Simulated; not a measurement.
Input (PBE0/def2-QZVPP):
A basis named .json is the Basis Set Exchange file of that set.

Input:
```yaml
crystal:
  periodic: [false, false, false]
  atoms:
    - {symbol: C, position_ang: [-0.98503697, -1.11307039, -0.39451663]}
    - {symbol: C, position_ang: [0.21012294, -0.30689869, -0.04069099]}
    - {symbol: C, position_ang: [1.54513429, -0.95689555, -0.00108291]}
    - {symbol: C, position_ang: [0.07677189, 1.08365598, 0.25939625]}
    - {symbol: O, position_ang: [-0.99025190, 1.69933879, 0.24979525]}
    - {symbol: H, position_ang: [-1.10826021, -1.94818311, 0.30391195]}
    - {symbol: H, position_ang: [-1.88390697, -0.50064779, -0.38109857]}
    - {symbol: H, position_ang: [-0.86911854, -1.56011752, -1.38805148]}
    - {symbol: H, position_ang: [1.79495792, -1.39671323, -0.97327723]}
    - {symbol: H, position_ang: [2.33358310, -0.25461153, 0.27143080]}
    - {symbol: H, position_ang: [1.55601556, -1.78445539, 0.71727601]}
    - {symbol: H, position_ang: [1.01679149, 1.60927009, 0.51281225]}
basis:
  gaussian:
    orbitals: def2-QZVPP.json
hamiltonian:
  xc: {name: PBE0}
magnetization: {spin_polarized: true, initial_magnetization: 1}
```

Output:

```
Functional definition: PBE0
integrals: 0.59 GiB planned
1308 factors; their error is unknown
mean field: 6.15 GiB planned
mean field evaluation 1: about -6293.9967 eV, gradient 4.7e1 eV
mean field evaluation 2: about -6290.8141 eV, gradient 5.4e1 eV
mean field evaluation 4: about -6303.4016 eV, gradient 3.9e0 eV
mean field evaluation 8: about -6303.4666 eV, gradient 2.1e-1 eV
mean field evaluation 16: about -6303.4685 eV, gradient 1.1e-3 eV
mean field -6303.46851675 eV, -231.6481953461 hartree, gradient 6.5e-5 eV, S^2 0.766876; 0 other end points of the search recorded, 0 dependent functions left out
reference -6303.46855604 eV, -231.6481967901 hartree; 20, 19 occupied and 475, 476 virtual orbitals, 1308 factors
Total energy: -6303.46855604 eV, -231.6481967901 hartree
```

It need not be the lowest isomer of its formula.
